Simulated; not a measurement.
Reactions of `N[SiH2][SiH2]N`.

Gas-phase electronic energies from the program, PBE0-D4/def2-TZVP geometries. CCSD(T)/CBS adds triple-zeta CCSD(T) − MP2 to the extrapolated MP2 energy (def2 sets, frozen cores). This one scheme is used for every species. Elements past krypton have def2 core potentials. For Sn outer-core shells are correlated without core-valence functions, which leaves a few kJ/mol of doubt a bond. Each species was taken in one conformer, which may not be the lowest.

Order these by ΔE at CCSD(T)/CBS, lowest first. (Best estimate.)
A. `N[SiH2][SiH2]N` + `BNC` → `BN(C)[SiH2]N` + `N[SiH3]`
B. `N[SiH2][SiH2]N` + CH₃OH → `N[SiH2][SiH2]CO` + NH₃
C. `N[SiH2][SiH2]N` + `[SiH3]S` → `N[SiH2][SiH2][SiH3]` + `NS`
D. `N[SiH2][SiH2]N` + CH₃NH₂ → `CN[SiH2][SiH2]N` + NH₃
E. `N[SiH2][SiH2]N` + CH₃OH → `CO[SiH2][SiH2]N` + NH₃
F. `N[SiH2][SiH2]N` + PH₃ → `N[SiH2]P` + `N[SiH3]`
G. `N[SiH2][SiH2]N` + `CC[O][SnH3]` → `N[SiH2][SnH3]` + `CCO[SiH2]N`
H. `N[SiH2][SiH2]N` + `F[SiH](F)S` → `N[SiH2][SiH](F)S` + `N[SiH2]F`

G (-1.31 eV), A (-0.62 eV), E (-0.44 eV), F (-0.28 eV), H (-0.14 eV), D (-0.03 eV), B (+0.62 eV), C (+1.97 eV).

Largest T1 diagnostic: 0.013, for `CC[O][SnH3]`.

Wall times of runs on species here: PBE0-D4/def2-TZVP vibrational analysis (14 runs), 7.5 s to 3.2 min each. They ran on 2 to 4 threads of various AMD EPYC, Arm Neoverse and Intel Xeon processors (where recorded). Some shared hosts; development build.
